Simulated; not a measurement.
Species: H2BO, SMILES `[BH-]O` (charge -1, multiplicity 3).

Q: Give a relaxed geometry from the program with PBE0-D3(BJ)/def2-TZVPD.

A: This is not unique; one that fits is the end point of this relaxation (other conformers can exist; outside a Z-matrix the atoms follow the SMILES, hydrogens last).
Bonds (Å): B1–O2 1.429, B1–H3 1.217, O2–H4 0.956. Angles (°): O2–B1–H3 125.3, B1–O2–H4 108.2. This triplet is not planar: the O–H bond is twisted out of the O2–B1–H3 plane.
Coordinates (Å): B1 (0.571, 0.364, -0.212), O2 (-0.773, 0.349, 0.272), H3 (1.457, -0.389, 0.146), H4 (-1.255, -0.323, -0.206).
